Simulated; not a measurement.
Harmonic frequencies (cm⁻¹) at PBE0-D4/def2-TZVP from the program: 699, 798, 839, 847, 1027, 1148, 1378, 2718, 2756.

Question: Which molecule is it?
A. `FB1N[SiH2]1`
B. `B1BO1`
C. `[NH2][Zn][O]CF`
D. `O=[CH][AlH][OH]`

Answer: B.

Wall-clock times of runs on species here: PBE0-D4/def2-TZVP vibrational analysis (4 runs), 13 to 76 s each. They ran on 2 threads of various AMD EPYC and Arm Neoverse processors, plus one NVIDIA H100 GPU for one of the runs. Shared hosts and GPUs; development build.
